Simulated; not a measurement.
Exchange energies: the exact (Fock) value of the Kohn-Sham orbitals and density-functional approximations, in hartree. Species: Sn3+ [Kr] 4d10 5s1; N [He] 2s2 2p3; Hs+ [Rn] 5f14 6d5 7s2; Pd5+ [Kr] 4d5; Ne7+ [He] 2s1. All-electron calculation, non-relativistic Kohn-Sham, PBE, spin-polarised, spherical densities, point nucleus. Program: a radial shooting solver on a logarithmic mesh with Libxc functionals. Every spin shell is full or empty, so the densities are truly spherical. Functionals are evaluated on that one density, not self-consistently.

functional      Sn3+         N       Hs+      Pd5+      Ne7+
exact       -158.041  -6.57138  -561.114  -136.863  -6.83178
LDA          -150.32   -5.8791   -542.47   -129.84   -5.9271
OPTX         -159.99   -6.5757   -573.63   -138.36   -6.8182
WC           -156.64   -6.4237   -557.99   -135.55   -6.6040
AM05         -150.86   -6.0048   -543.30   -130.37   -6.1243
SOGGA        -154.41   -6.2789   -552.12   -133.55   -6.4371
B86b         -158.00   -6.5800   -560.91   -136.79   -6.8019
G96          -158.57   -6.5740   -563.73   -137.26   -6.8221
revTPSS      -156.57   -6.5778   -556.13   -135.58   -6.8469
r2SCAN       -157.87   -6.5738   -559.68   -136.72   -6.8160
TASK         -154.53   -6.4065   -552.00   -133.75   -6.7125

Timing: 5 timed runs behind this took 0.12 to 0.54 s of wall time each (median 0.28 s), on one thread (processor not recorded).
